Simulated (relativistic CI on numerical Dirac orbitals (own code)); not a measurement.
**Inner-shell lines of Cn⁷⁹⁺**

Computed by Dirac-Coulomb-Breit CI, orbitals from a KLI potential per configuration, model QED, unscaled Slater integrals (own radial code, finite nucleus).

Configurations in the expansion (outside the closed core [Ar]): 3d10 4s2 4p3, 3d9 4s2 4p4, 3d9 4s2 4p3 4f, 3d9 4s2 4p3 5p, 3d9 4s 4p5, 3d10 4s 4p4. Levels of other configurations are missing.

The table holds the strongest lines. The upper levels have an inner-shell vacancy. Auger decay, open to those above the ionisation limit, is not computed, and radiative decays to configurations outside the model are missing too. Absolute energies can be off by a few tenths of a per cent, so close lines can change order. LS names give the leading component, which can be well under half, for lower levels too. Brackets number the levels in order of energy.

```tsv
λ (Å)	Upper	Lower	A (s⁻¹)	gA (s⁻¹)
2.11696	3d9 4s2 4p3 4f 2P_3/2 [65]	3d10 4s2 4p3 2P°_3/2 [1]	2.09e+15	8.36e+15
2.11693	3d9 4s2 4p3 4f 2D_5/2 [66]	3d10 4s2 4p3 2P°_3/2 [1]	2.06e+15	1.24e+16
2.11532	3d9 4s2 4p3 4f 4P_5/2 [246]	3d10 4s2 4p3 4S°_3/2 [2]	2.04e+15	1.22e+16
2.11504	3d9 4s2 4p3 4f 2F_7/2 [249]	3d10 4s2 4p3 2D°_5/2 [3]	2.06e+15	1.65e+16
2.1144	3d9 4s2 4p3 4f 2D_5/2 [250]	3d10 4s2 4p3 2D°_5/2 [3]	2.06e+15	1.24e+16
2.1143	3d9 4s2 4p3 4f 2D_3/2 [253]	3d10 4s2 4p3 2P°_1/2 [4]	2.02e+15	8.07e+15
2.11427	3d9 4s2 4p3 4f 2P_3/2 [251]	3d10 4s2 4p3 2D°_5/2 [3]	2.03e+15	8.13e+15
2.11421	3d9 4s2 4p3 4f 4P_3/2 [247]	3d10 4s2 4p3 4S°_3/2 [2]	2.04e+15	8.18e+15
2.11329	3d9 4s2 4p3 4f 2D_5/2 [424]	3d10 4s2 4p3 2P°_3/2 [8]	2.11e+15	1.26e+16
2.11184	3d9 4s2 4p3 4f 2P_3/2 [426]	3d10 4s2 4p3 2P°_3/2 [8]	2.10e+15	8.41e+15
1.98201	3d9 4s2 4p3 4f 2D_3/2 [96]	3d10 4s2 4p3 2P°_3/2 [1]	2.34e+15	9.36e+15
1.98124	3d9 4s2 4p3 4f 2D_5/2 [97]	3d10 4s2 4p3 2P°_3/2 [1]	2.16e+15	1.29e+16
1.97993	3d9 4s2 4p3 4f 4P_3/2 [299]	3d10 4s2 4p3 4S°_3/2 [2]	1.74e+15	6.98e+15
1.97963	3d9 4s2 4p3 4f 2D_3/2 [315]	3d10 4s2 4p3 2P°_1/2 [4]	1.69e+15	6.78e+15
1.97938	3d9 4s2 4p3 4f 2F_7/2 [305]	3d10 4s2 4p3 2D°_5/2 [3]	2.17e+15	1.74e+16
1.97883	3d9 4s2 4p3 4f 2F_5/2 [302]	3d10 4s2 4p3 4S°_3/2 [2]	1.88e+15	1.13e+16
1.97846	3d9 4s2 4p3 4f 2P_3/2 [308]	3d10 4s2 4p3 2D°_5/2 [3]	1.94e+15	7.77e+15
1.97838	3d9 4s2 4p3 4f 2D_5/2 [309]	3d10 4s2 4p3 2D°_5/2 [3]	1.26e+15	7.53e+15
1.97639	3d9 4s2 4p3 4f 2D_5/2 [475]	3d10 4s2 4p3 2P°_3/2 [8]	2.31e+15	1.39e+16
1.97601	3d9 4s2 4p3 4f 2P_3/2 [476]	3d10 4s2 4p3 2P°_3/2 [8]	2.19e+15	8.75e+15
```

Timing: the calculation behind this took 1 s on one thread (processor not recorded).
